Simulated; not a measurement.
All-electron atom: the lutetium ion Lu54+ in [He] 2s2 2p5.5 3s2 3p5 4s0.5 (fractional occupations, a model configuration).

All-electron calculation, scalar-relativistic Kohn-Sham, PBEsol, spin-polarised, spherical densities, finite nucleus; open shells are filled with parallel spins first (spin-orbit coupling, left out, can overturn this in heavy ions); Fermi nuclear charge, rms radius 5.37 fm. Program: a radial shooting solver on a logarithmic mesh with Libxc functionals.

Energy parts (hartree):
total: -11400.9678
kinetic: 12701.1329
electron-nucleus: -25202.4032
Hartree: 1253.7638
exchange-correlation: -153.4613

Orbitals (lengths in bohr, moments of r in powers of bohr; <r^-3> diverges for s and p1/2):
orbital  occ.  eigenvalue (hartree)      <r^2>       <r^4>  <r^-3>
1s up       1             -2472.857  0.0005121   7.066e-07       -
1s down     1             -2472.448  0.0005120   7.063e-07       -
2s up       1             -538.9214   0.007722   0.0001017       -
2s down     1             -538.4362   0.007724   0.0001018       -
2p up       3             -492.8246   0.006285  0.00007709   17290
2p down   2.5             -492.2409   0.006289  0.00007718   17280
3s up       1             -211.1211    0.04404    0.002839       -
3s down     1             -210.6890    0.04408    0.002844       -
3p up       3             -197.3000    0.04288    0.002787    4613
3p down     2             -196.8523    0.04293    0.002793    4609
3d up       0             -184.2356    0.03329    0.001832   631.9
3d down     0             -183.8137    0.03331    0.001835   631.5
4s up     0.5             -110.7164     0.1540     0.03252       -
4s down     0             -110.3658     0.1540     0.03253       -
4p up       0             -105.1087     0.1567     0.03414    1789
4p down     0             -104.7539     0.1567     0.03414    1790

The highest occupied level is 4s up at -3012.7 eV. The configuration is held as typed, so some empty levels lie below it. Summed over all electrons, <r^2> = 0.4307 bohr^2, which gives a Langevin (diamagnetic) susceptibility term of -0.341 x 10^-6 cm^3/mol. The density falls to 0.001 e/bohr^3 at r = 0.80 bohr.

Cost: the run behind this needed 0.18 s (wall time) on one thread (processor not recorded).
